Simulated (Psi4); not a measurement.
Input for Psi4:
```
memory 2 GB

molecule {
-1 2
  S     0.00000000    0.00000000    0.00000000
}

set basis cc-pvdz
set reference uks

energy('pbe')
print_variables()
```

Q: What does this run give for the total energy, <S^2>, number of basis functions?

A: 
```yaml
total_energy: -397.9791 Eh
"<S^2>": 0.752
number_of_basis_functions: 18
```

A gas-phase anion may not be bound at this level; its values then depend on the basis.

These values belong to the state on which the SCF converged, which isn't shown to be the lowest.
